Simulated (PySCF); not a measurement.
Telling isomers of CH12O2Si4 apart by NMR

All values are calculated (PySCF): PBE0/pcSseg-1 with gauge-including orbitals, structure optimised with GFN2-xTB. Non-relativistic Hamiltonian, no solvent, rapidly exchanging positions averaged, a single conformation.

δ = σ(ref) − σ, references computed at the same level: TMS for ¹H (31.72 ppm), ¹³C (186.93 ppm). Where no couplings were computed, multiplicities follow the n + 1 count of equivalent neighbours, and m marks all less simple cases (inequivalent or close neighbours, rings, F or P nearby). Shifts are as computed. Against solution values, carbons near 30 ppm lie about +3 ppm off and those near 130 ppm about +5 ppm. Of 1211 compounds with measured shifts, 218 miss one by over three times the rms of a fit or turn the order of signals round; such compounds aren't used in these exercises. OH and NH positions are gas-phase values without hydrogen bonding to other molecules.

(1) Tabulate the signals of `CO[Si@](O)([SiH3])[SiH2][SiH3]`, `C[SiH2][Si@@](O)([SiH3])O[SiH3]`, `[SiH3]C[SiH2]O[SiH2]O[SiH3]` and their relative energies.

(2) What is the quickest way to tell CO[Si@](O)([SiH3])[SiH2][SiH3] from [SiH3]C[SiH2]O[SiH2]O[SiH3]?

(3) What is the quickest way to tell CO[Si@](O)([SiH3])[SiH2][SiH3] from C[SiH2][Si@@](O)([SiH3])O[SiH3]?

(4) What is the quickest way to tell C[SiH2][Si@@](O)([SiH3])O[SiH3] from [SiH3]C[SiH2]O[SiH2]O[SiH3]?

Answers

(1) 
```json
{"SMILES": "CO[Si@](O)([SiH3])[SiH2][SiH3]", "carbon types": "1×CH3", "δC": "52.8", "δH": "3.86 (s, 3H), 3.51 (m, 3H), 3.51 (s, 3H), 3.19 (m, 1H), 3.12 (m, 1H), 2.01 (br s, 1H)", "E rel. (kcal/mol)": "60.3"}
{"SMILES": "C[SiH2][Si@@](O)([SiH3])O[SiH3]", "carbon types": "1×CH3", "δC": "-10.8", "δH": "5.13 (s, 3H), 3.96 (m, 1H), 3.84 (m, 1H), 3.38 (s, 3H), 2.04 (br s, 1H), 0.11 (m, 3H)", "E rel. (kcal/mol)": "25.1"}
{"SMILES": "[SiH3]C[SiH2]O[SiH2]O[SiH3]", "carbon types": "1×CH2", "δC": "-5.8", "δH": "5.39 (t, 2H), 5.23 (s, 3H), 4.92 (s, 2H), 4.08 (t, 3H), -0.06 (m, 2H)", "E rel. (kcal/mol)": "0.0"}
```

Energies are electronic energies at PBE0/pcSseg-1 on these geometries, without zero-point or thermal terms, each for the one conformer computed, which needn't be the lowest.

(2) Both give the same number of carbon signals, but DEPT or the intensities differ. The first has a methyl carbon bonded to O (CH3) at 52.8 ppm, the second an sp3 CH2 bonded to 2 Si at -5.8 ppm. In the proton spectra the most deshielded non-exchanging signals are 3.86 (s, 3H) and 5.39 (t, 2H).

(3) Both give the same number of carbon signals, with the same numbers of each carbon type, so the positions decide. The first has a methyl carbon bonded to O (CH3) at 52.8 ppm, the second a methyl carbon bonded to Si (CH3) at -10.8 ppm. In the proton spectra the most deshielded non-exchanging signals are 3.86 (s, 3H) and 5.13 (s, 3H).

(4) Both give the same number of carbon signals, but DEPT or the intensities differ. The first has a methyl carbon bonded to Si (CH3) at -10.8 ppm, the second an sp3 CH2 bonded to 2 Si at -5.8 ppm.

Timing: 3 timed runs behind this (PBE0/pcSseg-1 NMR shielding; inputs of 19 atoms) took 29 to 46 s of wall time each, on one thread of Arm Neoverse V2 or Intel Xeon 6975P-C. The hosts were shared with other jobs, which can slow a run.
